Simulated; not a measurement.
## Molecular dynamics, step by step

CH3ClOSi (SMILES [C-]#[O+].[SiH3]Cl), singlet, PBE0-D4/def2-SVP. Settings (timestep in fs, temperature in K; T counts 15 degrees of freedom):

```yaml
hamiltonian: {xc: pbe0, dispersion: d4}
md: {n_steps: 40, timestep: 0.5, temperature: 500, ensemble: nve, seed: 40, initial_velocities: maxwell_boltzmann}
```

Start (the SMILES describes the start alone):

```
7
angstrom
C 0.0996 -0.3139 -2.3925
O 0.6263 0.0456 -3.3169
Si -0.2389 -0.0310 1.1783
Cl 1.2184 1.2715 0.5363
H -0.3562 0.1101 2.6482
H 0.1674 -1.4089 0.8238
H -1.5163 0.3267 0.5228
```

| step | time (fs) | potential energy less the start (meV) | kinetic energy (meV) | T (K) |
| --- | --- | --- | --- | --- |
| 0 | 0.00 | 0.0 | 323.1 | 500 |
| 2 | 1.00 | -2.0 | 325.1 | 503 |
| 4 | 2.00 | 8.0 | 315.2 | 488 |
| 6 | 3.00 | 26.2 | 297.1 | 460 |
| 8 | 4.00 | 46.0 | 277.4 | 429 |
| 10 | 5.00 | 61.4 | 262.0 | 405 |
| 12 | 6.00 | 70.0 | 253.4 | 392 |
| 14 | 7.00 | 73.3 | 250.0 | 387 |
| 16 | 8.00 | 75.5 | 247.8 | 383 |
| 18 | 9.00 | 80.4 | 242.9 | 376 |
| 20 | 10.00 | 88.1 | 235.3 | 364 |
| 22 | 11.00 | 94.3 | 229.2 | 355 |
| 24 | 12.00 | 93.3 | 230.2 | 356 |
| 26 | 13.00 | 83.0 | 240.5 | 372 |
| 28 | 14.00 | 67.3 | 256.0 | 396 |
| 30 | 15.00 | 53.7 | 269.5 | 417 |
| 32 | 16.00 | 48.3 | 274.9 | 425 |
| 34 | 17.00 | 52.1 | 271.1 | 420 |
| 36 | 18.00 | 61.5 | 261.8 | 405 |
| 38 | 19.00 | 71.1 | 252.3 | 390 |
| 40 | 20.00 | 76.6 | 246.8 | 382 |

Step 6, positions (Å) and forces (eV/Å):

```csv
atom,x,y,z,Fx,Fy,Fz
C1,0.081,-0.324,-2.379,0.432,0.301,-0.648
O2,0.635,0.060,-3.291,-0.415,-0.287,0.670
Si3,-0.238,-0.032,1.173,-0.696,-0.559,-0.437
Cl4,1.224,1.273,0.525,0.005,0.071,0.037
H5,-0.481,0.095,2.633,0.200,0.095,0.105
H6,0.187,-1.443,0.839,-0.053,0.385,0.124
H7,-1.562,0.257,0.486,0.528,-0.004,0.147
```

Step 18, positions (Å) and forces (eV/Å):

| atom | x | y | z | Fx | Fy | Fz |
| --- | --- | --- | --- | --- | --- | --- |
| C1 | 0.054 | -0.337 | -2.366 | 0.049 | 0.023 | 0.004 |
| O2 | 0.645 | 0.083 | -3.229 | -0.022 | -0.013 | 0.001 |
| Si3 | -0.243 | -0.039 | 1.161 | -0.437 | -0.237 | 0.164 |
| Cl4 | 1.236 | 1.275 | 0.503 | -0.354 | -0.140 | 0.259 |
| H5 | -0.658 | 0.094 | 2.606 | 0.536 | 0.200 | -0.196 |
| H6 | 0.221 | -1.421 | 0.900 | 0.197 | -0.096 | 0.054 |
| H7 | -1.526 | 0.129 | 0.437 | 0.031 | 0.264 | -0.286 |

Step 20, positions (Å) and forces (eV/Å):

```json
{"atom": "C1", "x": "0.050", "y": "-0.338", "z": "-2.365", "Fx": "-0.221", "Fy": "-0.171", "Fz": "0.393"}
{"atom": "O2", "x": "0.646", "y": "0.086", "z": "-3.218", "Fx": "0.250", "Fy": "0.181", "Fz": "-0.391"}
{"atom": "Si3", "x": "-0.245", "y": "-0.041", "z": "1.159", "Fx": "-0.215", "Fy": "-0.075", "Fz": "0.221"}
{"atom": "Cl4", "x": "1.238", "y": "1.276", "z": "0.499", "Fx": "-0.399", "Fy": "-0.169", "Fz": "0.282"}
{"atom": "H5", "x": "-0.672", "y": "0.100", "z": "2.595", "Fx": "0.519", "Fy": "0.215", "Fz": "-0.123"}
{"atom": "H6", "x": "0.229", "y": "-1.412", "z": "0.914", "Fx": "0.255", "Fy": "-0.275", "Fz": "0.029"}
{"atom": "H7", "x": "-1.509", "y": "0.114", "z": "0.426", "Fx": "-0.189", "Fy": "0.295", "Fz": "-0.410"}
```

Last step (40):

```xyz
7
angstrom
C 0.0028 -0.3627 -2.3362
O 0.6659 0.1273 -3.1197
Si -0.2584 -0.0580 1.1340
Cl 1.2475 1.2754 0.4693
H -0.6275 0.2744 2.5478
H 0.3920 -1.4275 1.0685
H -1.4247 0.0765 0.1658
```

The run took about 29 s on 4 CPU threads of an Arm Neoverse V1 (shared host).
